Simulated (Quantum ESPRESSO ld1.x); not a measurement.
Values are calculated unless marked as measured or tabulated.
Species: Cm3+. Configuration: [Rn] 5f6.5 7s0.5 (fractional occupations, a model configuration).

Code: ld1.x of Quantum ESPRESSO 7.5. Model: scalar-relativistic Kohn-Sham, relativistic LDA (MacDonald-Vosko exchange, VWN5 correlation), spin-unpolarised, spherical densities, point nucleus.

Energy parts (eV):
total: -847151.3
kinetic: 1013069.8
electron-nucleus: -2159447.6
Hartree: 310657.3
exchange-correlation: -11430.9

Orbitals (lengths in bohr, moments of r in powers of bohr; r(max) is where P^2 peaks; r(90%) holds 90 % of the orbital's charge):
orbital  occ.  eigenvalue (eV)   <1/r>    r(max)  r(90%)
1s          2          -128008   132.6  0.007537  0.0239
2s          2         -24372.9   31.25   0.04535  0.0844
2p          6         -19952.4   25.42   0.03924  0.0832
3s          2         -6266.39   11.47    0.1287   0.204
3p          6         -5051.13   9.849    0.1325   0.216
3d         10         -4069.30   9.101    0.1084   0.203
4s          2         -1659.47   5.024    0.2856   0.428
4p          6         -1262.86   4.364    0.3074   0.468
4d         10         -888.742   3.946    0.3097   0.496
4f         14         -499.133   3.611    0.2661   0.505
5s          2         -400.365   2.305    0.5859   0.865
5p          6         -274.438   1.975    0.6532   0.985
5d         10         -148.727   1.654    0.7316    1.17
6s          2         -82.8440  0.9935     1.229    1.89
6p          6         -52.0774  0.7904     1.470    2.35
5f        6.5         -34.1583   1.124    0.9124    1.86
7s        0.5         -24.5283  0.4189     2.803    4.26

The highest occupied level is 7s at -24.528 eV. The density falls to 0.001 e/bohr^3 at r = 3.79 bohr. Summed over all electrons, <r^2> = 53.61 bohr^2, which gives a Langevin (diamagnetic) susceptibility term of -42.5 x 10^-6 cm^3/mol.

Time and hardware: the run behind this took 1.8 s of wall time on one thread (processor not recorded).
